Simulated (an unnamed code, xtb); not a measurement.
# Two isomers of C3H10GeOS

Structure I is `CS[C@H](C)[O][GeH3]`, a singlet and structure II is `SCCC[O][GeH3]`, a singlet. Both are isolated molecules in the gas phase, relaxed with r2SCAN-D4/def2-SVP, each in the lowest conformer that the search found.

Task: Estimate which is lower in electronic energy at CCSD(T)/def2-SVP + ΔMP2/def2-TZVPP, and by roughly how much.

Result: The CCSD(T)/def2-SVP + ΔMP2/def2-TZVPP calculation puts structure I lower, by 12.6 kJ/mol.

The same difference at several levels:

```json
{"level": "r2SCAN-D4/def2-SVP", "geometry": "r2SCAN-D4/def2-SVP", "E(II) − E(I) (kJ/mol)": "+16.0", "departure from the last row (kJ/mol)": "+3.4", "job, with rough time for the two": "optimisation, 1.9 min"}
{"level": "HF/def2-SVP", "geometry": "r2SCAN-D4/def2-SVP", "E(II) − E(I) (kJ/mol)": "−6.1", "departure from the last row (kJ/mol)": "−18.7", "job, with rough time for the two": "part of the CCSD(T) run"}
{"level": "MP2/def2-SVP", "geometry": "r2SCAN-D4/def2-SVP", "E(II) − E(I) (kJ/mol)": "+7.9", "departure from the last row (kJ/mol)": "−4.7", "job, with rough time for the two": "part of the CCSD(T) run"}
{"level": "CCSD(T)/def2-SVP", "geometry": "r2SCAN-D4/def2-SVP", "E(II) − E(I) (kJ/mol)": "+5.2", "departure from the last row (kJ/mol)": "−7.4", "job, with rough time for the two": "single point"}
{"level": "CCSD(T)/def2-SVP + ΔMP2/def2-TZVPP", "geometry": "r2SCAN-D4/def2-SVP", "E(II) − E(I) (kJ/mol)": "+12.6", "departure from the last row (kJ/mol)": "", "job, with rough time for the two": "single point, 2 min"}
```

As drawn, II has 1 C–C, 1 S–H in place of 1 C–S, 1 C–H.

HF/def2-SVP puts the two in the other order. The largest departure from CCSD(T)/def2-SVP + ΔMP2/def2-TZVPP is that of HF/def2-SVP, 18.7 kJ/mol. Levels run at GFN2-xTB geometries aren't shown. The last row adds to CCSD(T) the change of the MP2 difference between the two basis sets, here +7.4 kJ/mol.

With thermal terms from frequencies at re-optimised GFN2-xTB minima (ideal gas, soft modes damped towards free rotors, one conformer each, 298.15 K, 1 atm): the zero-point term adds −2.9 kJ/mol; ΔH is +8.4 and ΔG +10.9 kJ/mol.

The correlated steps freeze 18 core orbitals; the filled d shell of Ge is correlated, in a basis made for valence electrons. Mirror images aren't counted in ΔG. Run with the unnamed code, xtb 6.7.1; the last row on 4 threads of Arm Neoverse V1 on a shared host.
